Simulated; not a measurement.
Ts56+, configuration [Kr] 4d10 4f14 5s1 (not the ground configuration).

Method: scalar-relativistic Kohn-Sham, BLYP, spin-unpolarised, spherical densities, finite nucleus; Fermi nuclear charge, rms radius 6.13 fm (estimated from 0.836 A^(1/3) + 0.57 fm); computed with a radial shooting solver on a logarithmic mesh with Libxc functionals.

Energy parts (hartree):
part                        energy
total                  -50899.2830
kinetic                 71024.5784
electron-nucleus      -132945.0342
Hartree                 11663.6108
exchange-correlation     -642.4380

Orbitals (lengths in bohr, moments of r in powers of bohr; r(90%) holds 90 % of the orbital's charge):
[
 {"orbital": "1s", "occ.": "2", "eigenvalue (hartree)": "-8076.852", "<r^2>": "0.0001192", "r(90%)": "0.0173", "<r>": "0.008966", "<1/r>": "211.7"},
 {"orbital": "2s", "occ.": "2", "eigenvalue (hartree)": "-1754.270", "<r^2>": "0.001721", "r(90%)": "0.0600", "<r>": "0.03772", "<1/r>": "49.93"},
 {"orbital": "2p", "occ.": "6", "eigenvalue (hartree)": "-1296.555", "<r^2>": "0.001897", "r(90%)": "0.0646", "<r>": "0.03918", "<1/r>": "33.40"},
 {"orbital": "3s", "occ.": "2", "eigenvalue (hartree)": "-539.1219", "<r^2>": "0.01128", "r(90%)": "0.146", "<r>": "0.09897", "<1/r>": "17.56"},
 {"orbital": "3p", "occ.": "6", "eigenvalue (hartree)": "-417.4082", "<r^2>": "0.01410", "r(90%)": "0.165", "<r>": "0.1101", "<1/r>": "13.15"},
 {"orbital": "3d", "occ.": "10", "eigenvalue (hartree)": "-350.9499", "<r^2>": "0.01214", "r(90%)": "0.158", "<r>": "0.1020", "<1/r>": "11.71"},
 {"orbital": "4s", "occ.": "2", "eigenvalue (hartree)": "-216.0560", "<r^2>": "0.04925", "r(90%)": "0.298", "<r>": "0.2088", "<1/r>": "7.739"},
 {"orbital": "4p", "occ.": "6", "eigenvalue (hartree)": "-175.8773", "<r^2>": "0.06347", "r(90%)": "0.340", "<r>": "0.2365", "<1/r>": "6.130"},
 {"orbital": "4d", "occ.": "10", "eigenvalue (hartree)": "-150.2777", "<r^2>": "0.06717", "r(90%)": "0.354", "<r>": "0.2421", "<1/r>": "5.492"},
 {"orbital": "4f", "occ.": "14", "eigenvalue (hartree)": "-128.1742", "<r^2>": "0.05797", "r(90%)": "0.338", "<r>": "0.2256", "<1/r>": "5.134"},
 {"orbital": "5s", "occ.": "1", "eigenvalue (hartree)": "-112.4453", "<r^2>": "0.1639", "r(90%)": "0.533", "<r>": "0.3831", "<1/r>": "4.009"}
]

The highest occupied level is 5s at -3059.8 eV. Summed over all electrons, <r^2> = 2.370 bohr^2, which gives a Langevin (diamagnetic) susceptibility term of -1.88 x 10^-6 cm^3/mol.

The calculation behind this took 0.13 s of wall time on one thread (processor not recorded).
